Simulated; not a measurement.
`N[SiH2]C(=O)O` + CH₃OH → `CO[SiH2]N` + `O=CO`  (ligand exchange at the Si–C bond)

Calculated with an electronic-structure code (gas phase, PBE0-D4/def2-TZVP geometries, no zero-point term in ΔE). CBS: MP2 limit from def2 TZ/QZ plus the TZ coupled-cluster correction, frozen cores. This one scheme is used for every species. Functionals use def2-TZVPP. B3LYP here is the variant with VWN-RPA as its local correlation; programs differ in this. Each species was taken in one conformer, which may not be the lowest.

| level | ΔE (kJ/mol) | difference from CCSD(T)/CBS |
| --- | --- | --- |
| ωB97X-V | -117.2 | 0.4 |
| B2PLYP | -120.8 | -3.2 |
| PBE | -105.3 | 12.3 |
| r2SCAN | -116.9 | 0.7 |
| PBE0 | -111.8 | 5.8 |
| B3LYP | -117.6 | 0.0 |
| MP2/def2-TZVPP | -123.5 | -5.9 |
| CCSD/def2-TZVPP | -121.8 | -4.2 |
| CCSD(T)/def2-TZVPP | -119.3 | -1.7 |
| HF/CBS(def2) | -135.3 | -17.7 |
| CCSD(T)/CBS | -117.6 | 0 |

Largest T1 diagnostic among the species: 0.016.

From PBE to PBE0 (25 % exact exchange), in def2-TZVPP and without D4, ΔE moves by −6.5 kJ/mol. In def2-TZVPP, CCSD(T) changes the Hartree–Fock value by +14.9 kJ/mol (the triples alone add +2.5 kJ/mol) and MP2 changes it by +10.7 kJ/mol.

CCSD(T)/CBS has its own doubt, a few kJ/mol and more with outer-core shells, so smaller differences from it don't rank the levels.

Wall-clock times of runs on species here (5 to 11 atoms): PBE0-D4/def2-TZVPP single point (4 runs), 1.2 to 3.4 s each on 2 to 4 threads; PBE0-D4/def2-TZVP vibrational analysis (2 runs), 29 to 51 s each on 2 threads. They ran on various AMD EPYC and Arm Neoverse processors (where recorded). Some hosts were shared, so the times are rough. The program was a development build.
